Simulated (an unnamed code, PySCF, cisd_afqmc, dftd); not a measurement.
Reaction: BrCl (SMILES ClBr) → Cl (doublet) + Br (doublet) (the Br-Cl bond breaks)
Each species at its own B3LYP-D3(BJ)/def2-TZVP minimum (unnamed code).

Quantity: bond dissociation energy (enthalpy at 298 K, ideal-gas terms from PySCF's Hessians at B3LYP-D3(BJ)/def2-TZVP), in kcal/mol. Open shells are spin-unrestricted; no spin-orbit coupling. Cores are frozen in correlated methods (noble-gas shells, and filled d and f shells in the p block). No relativity. The Monte Carlo rows (phaseless AFQMC, CISD trial, step 0.005/hartree) carry one-sigma bars that omit the constraint's bias. Outlying blocks are dropped, and bars are widened where a walk drifts. Over all cases where full CI ran beside it in this data, AFQMC minus full CI had a median of +0.1 mEh and passed +0.4 mEh in a tenth of the cases. CBS(X,Y): correlation extrapolated as X^-3, Hartree-Fock from the larger set. A bracket is a step between two methods taken in the basis named. Double hybrids freeze cores in their MP2 part. Spin-orbit terms, left out, reach several kcal/mol for Br and I, and more for heavier atoms.

From measured enthalpies of formation at 298 K: 52.3 kcal/mol (Active Thermochemical Tables 1.112 (ions: stationary electron), as tabulated in the package chemicals). The calculations leave out spin-orbit terms.

```tsv
level	program	bond dissociation energy (kcal/mol)	error against that value
HF/def2-SVP	unnamed code	13.2	-39.1
r2SCAN-D4/def2-TZVPD	unnamed code + dftd4	56.8	4.5
wB97X-V/def2-TZVPD	unnamed code	54.5	2.2
B2GP-PLYP-D3(BJ)/def2-TZVPD	unnamed code + dftd3	52.5	0.2
CCSDTQ/def2-SVP	unnamed code	41.4	-10.9
AFQMC/CISD/def2-TZVPP	cisd_afqmc	50.4 ± 0.3	-1.9
CCSD(T)/CBS(def2-TZVPP,def2-QZVPP) + [AFQMC/CISD - CCSD(T)]/def2-SVP	unnamed code + cisd_afqmc	56.0 ± 0.2	3.7
CCSD(T)/CBS(def2-TZVPP,def2-QZVPP) + [CCSDT(Q) - CCSD(T)]/def2-TZVPP + [CCSDTQ - CCSDT(Q)]/def2-SVP	unnamed code	55.9	3.6
```

The highest level lies 3.6 kcal/mol above the measured value mainly because spin-orbit coupling is left out: it lowers the free Br and Cl atoms, but hardly the closed-shell molecule, and so weakens the bond. A level without it that lands on the measured value does so by cancellation of errors.
